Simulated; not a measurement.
HCl3HfO, triplet, at a GFN2-xTB geometry (such geometries of metal compounds can be far from the true shape) (the multiplicity is a formal guess) (core potentials on Hf); SVWN5/def2-SVP.

A correct input:

Here is a job for the program.
Input:
```yaml
crystal:
  periodic: [false, false, false]
  atoms:
    - {symbol: Hf, position_ang: [-0.25391723, 0.02380365, -0.00703782]}
    - {symbol: Cl, position_ang: [2.05370461, -0.28485160, -0.14568113]}
    - {symbol: Cl, position_ang: [0.78412019, 0.82168926, 1.98619609]}
    - {symbol: Cl, position_ang: [-0.68139523, -0.85758220, -2.04098144]}
    - {symbol: O, position_ang: [-1.96315385, 0.43822037, 0.50337864]}
    - {symbol: H, position_ang: [-2.67203119, 0.23303130, -0.11237606]}
basis:
  gaussian:
    orbitals: def2-SVP
hamiltonian:
  xc: {name: SVWN5}
magnetization: {spin_polarized: true, initial_magnetization: 2}
```

It converges to -1498.98799 Eh.

Edit:
```diff
-    - {symbol: Cl, position_ang: [2.05370461, -0.28485160, -0.14568113]}
+    - {symbol: Cl, position_ang: [0.43836932, -0.06879293, -0.04863081]}
```

Problem. Predict the outcome of the edited job.

Solution. Two atoms were placed far too close. The run ends without an error, but with the wrong result: -1475.66070 Eh against -1498.98799 Eh for the correct input (23.33 Eh).

Edit:
Input:
```diff
 hamiltonian:
-  xc: {name: SVWN5}
+  xc: {name: SVWNN5}
 magnetization: {spin_polarized: true, initial_magnetization: 2}
```

Problem. Predict the outcome of the edited job.

Solution. The functional is misspelt as SVWNN5. The program stops before any SCF cycle: `Error: YAML parse error: error: line 14 column 7: hamiltonian.xc: no functional is named "SVWNN5"; the names, which are not case-sensitive, are SVWN5, SPW92, PBE, PBE0, PBEsol, revPBE, revPBE0, RPBE, rPW86-PBE, HSE06, wPBEh, LC-wPBE, HISS, HF, BLYP, B3LYP, B3L`.

Edit:
```diff
   xc: {name: SVWN5}
+total_charge: 1
 magnetization: {spin_polarized: true, initial_magnetization: 2}
```

Problem. What happens when this is run?

Solution. The charge was typed as 1. The program stops before any SCF cycle: `Error: a molecule whose nuclei and cores have a total charge of 72 cannot have a net charge of 1 together with 2 unpaired electrons`.

Edit:
```diff
 magnetization: {spin_polarized: true, initial_magnetization: 2}
+accuracy: tight
```

Problem. What does the program do after this edit?

Solution. accuracy has a value that isn't offered. The program stops before any SCF cycle: `Error: YAML parse error: error: line 16 column 1: unknown variant 'tight', expected one of low, medium, high`.
